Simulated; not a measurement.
A set of 12 reactions (hydrolysis), with CCSD(T)/CBS values in kJ/mol:

```csv
reaction,ΔE
`C[NH][GeH2][Cl]` + H₂O → `C[NH][GeH2][OH]` + HCl,53.1
`[SH][Hf]([SH])([SH])[Cl]` + H₂O → `[OH][Hf]([SH])([SH])[SH]` + HCl,24.6
`F[SiH](F)[Si](F)(F)F` + H₂O → `O[SiH](F)F` + `F[SiH](F)F`,-157.8
`C[SiH](O)O[SiH3]` + H₂O → `C[SiH](O)O` + `O[SiH3]`,22.8
`C=CC(=O)OCC` + H₂O → `C=CC(=O)O` + `CCO`,19.8
`[OH][Cd][Br]` + H₂O → `[OH][Cd][OH]` + HBr,143.4
`[F][W]([F])(=[S])([Cl])[Cl]` + H₂O → `[OH][W]([F])([F])(=[S])[Cl]` + HCl,69.1
`BC(=N)CS` + H₂O → `N=C(O)CS` + BH₃,23.3
`[NH2][V](=[O])([OH])[OH]` + H₂O → `[O]=[V]([OH])([OH])[OH]` + NH₃,-59.3
`[OH][Ga]([OH])[CH2]F` + H₂O → `[OH][Ga]([OH])[OH]` + `CF`,-74.7
`CC(O)(F)S` + H₂O → `CC(O)(O)F` + H₂S,-19.3
`CB([SiH3])BS` + H₂O → `CB(O)[SiH3]` + `BS`,-138.1
```

Isolated molecules relaxed with PBE0-D4/def2-TZVP; ΔE leaves out vibrations. CBS: MP2 limit from def2 TZ/QZ plus the TZ coupled-cluster correction, frozen cores. This one scheme is used for every species. Functionals use def2-TZVPP. B3LYP here is the variant with VWN-RPA as its local correlation; programs differ in this. def2 core potentials past Kr. For Br, Cd, Ga, Ge, Hf, V, W outer-core shells are correlated without core-valence functions, which leaves a few kJ/mol of doubt a bond. Scalar relativity is left out up to krypton. Each species was taken in one conformer, which may not be the lowest. Close contacts that the SMILES don't draw, and that count in the energies: S···B 2.14 Å in `BC(=N)CS`.

**Question.** Give the mean, mean absolute and largest difference (level minus CCSD(T)/CBS, kJ/mol) for: PBE-D4, r2SCAN-D4, B3LYP-D4, ωB97X-V, ωB97M-V, PBE0, HF/def2-TZVPP, MP2/def2-TZVPP, SCS-MP2/def2-TZVPP, CCSD(T)/def2-TZVPP, HF/def2-QZVPP, MP2/def2-QZVPP, MP2/CBS(def2), CCSD/CBS(def2). (An estimate is asked.)

**Answer.** The calculation gave: 
| level | mean | mean absolute | largest |
| --- | --- | --- | --- |
| PBE-D4 | 2.1 | 7.8 | 27.3 |
| r2SCAN-D4 | -3.1 | 3.8 | -9.7 |
| B3LYP-D4 | -2.8 | 4.4 | -11.6 |
| ωB97X-V | -5.8 | 6.6 | -16.8 |
| ωB97M-V | -4.3 | 4.5 | -9.4 |
| PBE0 | -1.1 | 4.6 | 12.0 |
| HF/def2-TZVPP | -13.6 | 18.8 | -63.3 |
| MP2/def2-TZVPP | -2.6 | 4.2 | -11.4 |
| SCS-MP2/def2-TZVPP | -6.5 | 6.6 | -13.6 |
| CCSD(T)/def2-TZVPP | -5.1 | 5.1 | -8.2 |
| HF/def2-QZVPP | -13.5 | 18.4 | -62.3 |
| MP2/def2-QZVPP | 0.4 | 4.1 | 9.6 |
| MP2/CBS(def2) | 2.5 | 4.4 | 11.9 |
| CCSD/CBS(def2) | -1.2 | 2.5 | -7.6 |

The largest T1 diagnostic in the set is 0.033, for `[NH2][V](=[O])([OH])[OH]` (customary mark 0.02).

CCSD(T)/CBS is a level of theory with its own doubt, and the functionals carry their triple-zeta basis error, so these figures describe this set and don't rank the functionals.

Wall times of runs on species here (2 to 15 atoms): PBE-D4/def2-TZVPP single point (35 runs), 0.2 to 6.5 s each on 2 to 4 threads, plus one NVIDIA H100 GPU for 2 of the runs; B3LYP-D4/def2-TZVPP single point (35 runs), 0.25 to 15 s each on 2 to 4 threads, plus one NVIDIA H100 GPU for 2 of the runs; B97M-V/def2-TZVPP single point (26 runs), 0.55 to 18 s each on 2 to 4 threads; CCSD(T)/def2-QZVPP single point (9 runs), 0.95 to 16 s each on 2 threads, plus one NVIDIA H100 GPU for one of the runs; PBE0-D4/def2-TZVP relaxation (35 runs), 0.6 s to 4.3 min each on 2 to 4 threads, plus one NVIDIA H100 GPU for 2 of the runs; PBE0-D4/def2-TZVP vibrational analysis (26 runs), 0.8 s to 5.5 min each on 2 to 4 threads. They ran on various AMD EPYC, Arm Neoverse and Intel Xeon processors (where recorded). Some hosts and some GPUs were shared, and the program was a development build.
